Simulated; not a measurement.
Basis-set extrapolation for C4H2F4 (`C=C(F)C(F)=C(F)F`) (PBE0-D4/def2-TZVP geometry, frozen core, the Gaussian-basis code of the program). Multiplicity 1, RHF reference.

```tsv
	def2-TZVPP	def2-QZVPP
HF	-550.548960	-550.572682
MP2 correlation	-1.600710	-1.737308
CCSD(T) correlation	-1.680545	not run
```

Energies in hartree. Use E(X) = E(∞) + A·exp(−7.88·√X) for Hartree–Fock and E(X) = E(∞) + B·X^(−2.97) for correlation, with X = 3 and 4, and add CCSD(T) minus MP2 of the smaller set to the MP2 limit.

Task: What is the CCSD(T) energy at the basis-set limit?

Result: HF limit: -550.572682 + (-0.023722) × 0.13774 = -550.57595. MP2 limit: -1.737308 + (-0.136598) × 0.74074 = -1.83849. Higher-order term: -1.680545 − (-1.600710) = -0.07983. Total: -552.49427 hartree, 166.1 kcal/mol below CCSD(T)/def2-TZVPP.

Wall-clock times of runs on this molecule (10 atoms): PBE0-D4/def2-TZVPP single point, 2.3 s; CCSD(T)/def2-TZVPP single point, 5.9 min. They ran on 8 threads of Arm Neoverse V1. The hosts were shared with other jobs. The program was a development build.
